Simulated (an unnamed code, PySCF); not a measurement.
This PySCF input computes a CAM-B3LYP/def2-TZVPD energy:

```python
from pyscf import gto, scf, dft

mol = gto.M(
    atom='''
    Li    0.00000000   -0.00000000   -0.00000000
    O     1.62138258   -0.35168834   -1.00715291
    H     1.84200744    0.04420976   -1.85788492
    H     2.38671291   -0.87454611   -0.74322500
    O     0.50523714    0.34040707    1.84276466
    H     1.25028902    0.85525258    2.17231057
    H     0.08407371   -0.05442721    2.61469914
    O    -0.92972264    1.53596501   -0.73712308
    H    -1.49500445    1.57421502   -1.51671408
    H    -0.97003550    2.40790793   -0.32816586
    O    -1.19689708   -1.52468374   -0.09848867
    H    -2.14199749   -1.55492149    0.08762851
    H    -0.95604565   -2.39769047   -0.42864836
    ''',
    basis='def2-tzvpd',
    charge=1,
    spin=0,
    verbose=4,
)

mf = dft.RKS(mol, xc='camb3lyp').density_fit(auxbasis='def2-universal-jkfit')
mf.grids.level = 3
mf.conv_tol = 1e-9
mf.max_cycle = 100
mf.max_memory = 1500
mf.kernel()
if not mf.converged:
    mf = mf.newton()
    mf.kernel(mf.make_rdm1())
mf.analyze()
```

Write an input for the same energy in the unnamed code and say what it gives.


Unnamed-code input:
```yaml
crystal:
  periodic: [false, false, false]
  atoms:
    - {symbol: Li, position_ang: [0.00000000, -0.00000000, -0.00000000]}
    - {symbol: O, position_ang: [1.62138258, -0.35168834, -1.00715291]}
    - {symbol: H, position_ang: [1.84200744, 0.04420976, -1.85788492]}
    - {symbol: H, position_ang: [2.38671291, -0.87454611, -0.74322500]}
    - {symbol: O, position_ang: [0.50523714, 0.34040707, 1.84276466]}
    - {symbol: H, position_ang: [1.25028902, 0.85525258, 2.17231057]}
    - {symbol: H, position_ang: [0.08407371, -0.05442721, 2.61469914]}
    - {symbol: O, position_ang: [-0.92972264, 1.53596501, -0.73712308]}
    - {symbol: H, position_ang: [-1.49500445, 1.57421502, -1.51671408]}
    - {symbol: H, position_ang: [-0.97003550, 2.40790793, -0.32816586]}
    - {symbol: O, position_ang: [-1.19689708, -1.52468374, -0.09848867]}
    - {symbol: H, position_ang: [-2.14199749, -1.55492149, 0.08762851]}
    - {symbol: H, position_ang: [-0.95604565, -2.39769047, -0.42864836]}
basis:
  gaussian:
    orbitals: def2-TZVPD
hamiltonian:
  xc: {name: CAM-B3LYP}
total_charge: 1
output: {forces: true}
```
It gives -313.19191 Eh, and PySCF -313.19206 Eh, a difference of 0.15 mEh, from the treatment of integrals and grids.

It need not be the lowest isomer of its formula.
